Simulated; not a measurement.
Consider the formal exchange of groups at the Sb–S bond: `[CH3][SbH][SH]` + CH₃OH → `[CH3][SbH][CH2]O` + H₂S.

Program: an electronic-structure code. Geometries: PBE0-D4/def2-TZVP. ΔE: electronic, gas phase. CCSD(T)/CBS adds triple-zeta CCSD(T) − MP2 to the extrapolated MP2 energy (def2 sets, frozen cores). This one scheme is used for every species. Functionals use def2-TZVPP. B3LYP here is the variant with VWN-RPA as its local correlation; programs differ in this. def2 core potentials past Kr. For Sb outer-core shells are correlated without core-valence functions, which leaves a few kJ/mol of doubt a bond. Each species was taken in one conformer, which may not be the lowest.

| level | ΔE (kJ/mol) | difference from CCSD(T)/CBS |
| --- | --- | --- |
| PBE-D4 | 80.3 | 0.1 |
| r2SCAN-D4 | 82.2 | 2.0 |
| PBE0-D4 | 84.6 | 4.4 |
| B3LYP-D4 | 84.0 | 3.8 |
| ωB97X-V | 81.8 | 1.6 |
| ωB97M-V | 81.4 | 1.2 |
| B2PLYP | 83.8 | 3.6 |
| PBE | 82.0 | 1.8 |
| r2SCAN | 82.8 | 2.6 |
| PBE0 | 86.0 | 5.8 |
| B3LYP | 86.5 | 6.3 |
| HF/def2-TZVPP | 97.7 | 17.5 |
| MP2/def2-TZVPP | 78.4 | -1.8 |
| SCS-MP2/def2-TZVPP | 79.7 | -0.5 |
| CCSD/def2-TZVPP | 77.3 | -2.9 |
| CCSD(T)/def2-TZVPP | 75.2 | -5.0 |
| HF/def2-QZVPP | 98.6 | 18.4 |
| MP2/def2-QZVPP | 81.7 | 1.5 |
| SCS-MP2/def2-QZVPP | 82.8 | 2.6 |
| HF/CBS(def2) | 98.8 | 18.6 |
| MP2/CBS(def2) | 83.5 | 3.3 |
| CCSD/CBS(def2) | 82.3 | 2.1 |
| CCSD(T)/CBS | 80.2 | 0 |

Largest T1 diagnostic among the species: 0.013.

In def2-TZVPP, CCSD(T) changes the Hartree–Fock value by −22.6 kJ/mol (the triples alone add −2.1 kJ/mol) and MP2 changes it by −19.3 kJ/mol. From PBE to PBE0 (25 % exact exchange), in def2-TZVPP and without D4, ΔE moves by +4.0 kJ/mol.

CCSD(T)/CBS has its own doubt, a few kJ/mol and more with outer-core shells, so smaller differences from it don't rank the levels.

Wall times of runs on species here (3 to 11 atoms): PBE-D4/def2-TZVPP single point (4 runs), 0.2 to 2.9 s each on 2 to 4 threads; B97M-V/def2-TZVPP single point (3 runs), 0.55 to 12 s each on 2 threads; PBE0-D4/def2-TZVP relaxation (4 runs), 0.6 to 37 s each on 2 to 4 threads; CCSD(T)/def2-TZVPP single point (4 runs), 0.3 s to 3.4 min each on 2 to 4 threads. The processor was Arm Neoverse V1 (where recorded). Some hosts were shared with other jobs. The program was a development build.
